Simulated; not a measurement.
Neutral mendelevium inside a hard spherical wall (all orbitals vanish at R), configuration held at [Rn] 5f13 7s2 and not refilled when levels cross. All-electron calculation, scalar-relativistic Kohn-Sham, PBEsol, spin-polarised, spherical densities, point nucleus; open shells are filled with parallel spins first (spin-orbit coupling, left out, can overturn this in heavy ions). Program: a radial shooting solver on a logarithmic mesh with Libxc functionals. Eigenvalues in eV for spin up, with the zero of energy where the potential of the charges vanishes at infinity; a dash marks a level that is unbound or too diffuse for the functional's potential to be trusted. A positive occupied level is held by the wall or, in an anion where self-interaction has pushed it up, behind a barrier. The pressure on the wall is -dE/dV.

R (bohr)  E (hartree)  kinetic (hartree)    e(6s)    e(6p)   e(5f)   e(7s)  e(7p, empty)  e(6d, empty)  pressure (GPa)
free      -35645.7664          44077.514  -62.358  -25.494  -5.686  -4.134             -        -0.405               0
15        -35645.7664          44077.514  -62.356  -25.493  -5.685  -4.133        -0.748        -0.394        < 0.0001
12        -35645.7662          44077.516  -62.340  -25.477  -5.669  -4.120        -0.640        -0.351         0.00300
8         -35645.7557          44077.603  -61.898  -25.041  -5.234  -3.719         0.530         0.222           0.389
7         -35645.7375          44077.721  -61.438  -24.591  -4.780  -3.217         1.659         0.780            1.37
6         -35645.6878          44077.992  -60.593  -23.780  -3.946  -2.101         3.938         1.842            5.17
4         -35645.0452          44080.953  -55.559  -19.126   1.219   8.017        21.527         8.947             136
1.5       -35559.9789          44389.447   108.19   187.93  151.35  502.65        612.25        286.30          264000

Cost: 8 timed runs behind this took 0.44 to 0.59 s of wall time each (median 0.55 s), on one thread of Arm Neoverse N1. The hosts were shared with other jobs, which can slow a run.
